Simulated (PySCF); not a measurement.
Mapped SMILES: `[CH3:1][C:2]([CH3:3])([CH3:4])[c:5]1[cH:6][cH:7][cH:8][cH:9][cH:10]1`. Hydrogens are named by the atom that carries them.

GIAO shifts from PySCF 2.14.0 with density-fitted response routines on PBE0-D3(BJ)/def2-SVP geometries (one conformer, non-relativistic, equivalent nuclei averaged), against TMS at the same level and in the same medium; PCM means IEF-PCM chloroform.

Measured (solution, not stated per compound (mostly CDCl3 or CCl4); Pretsch, Buehlmann, Badertscher, Structure Determination of Organic Compounds, 4th ed. (2009)): C2 34.6, C1/C3/C4 31.4, H(C1)/H(C3)/H(C4) 1.32 ppm.

Q: Which unscaled values do PBE0/pcSseg-1, gas; PBE0/pcSseg-1, PCM; WP04/pcSseg-1, PCM; wB97X-D/pcSseg-1, PCM give, and how close are they?

A: 
```json
{"atoms": "C2", "measured": "34.6", "PBE0/pcSseg-1, gas": "35.0", "PBE0/pcSseg-1, PCM": "36.0", "WP04/pcSseg-1, PCM": "40.7", "wB97X-D/pcSseg-1, PCM": "35.5"}
{"atoms": "C1/C3/C4", "measured": "31.4", "PBE0/pcSseg-1, gas": "33.0", "PBE0/pcSseg-1, PCM": "33.2", "WP04/pcSseg-1, PCM": "32.6", "wB97X-D/pcSseg-1, PCM": "33.5"}
{"atoms": "H(C1)/H(C3)/H(C4)", "measured": "1.32", "PBE0/pcSseg-1, gas": "1.27", "PBE0/pcSseg-1, PCM": "1.29", "WP04/pcSseg-1, PCM": "1.26", "wB97X-D/pcSseg-1, PCM": "1.30"}
```

Mean absolute error for ¹³C: PBE0/pcSseg-1, gas 1.0, PBE0/pcSseg-1, PCM 1.6, WP04/pcSseg-1, PCM 3.7, wB97X-D/pcSseg-1, PCM 1.5 ppm.

Mean absolute error for ¹H: PBE0/pcSseg-1, gas 0.05, PBE0/pcSseg-1, PCM 0.03, WP04/pcSseg-1, PCM 0.06, wB97X-D/pcSseg-1, PCM 0.02 ppm.

Wall-clock times with 24 atoms in the input: PBE0/pcSseg-1 NMR shielding (2 runs), 52 to 77 s each; WP04/pcSseg-1 NMR shielding, 92 s; wB97X-D/pcSseg-1 NMR shielding, 93 s. They ran on one thread (processor not recorded). The times give a sense of scale, and aren't a controlled comparison.
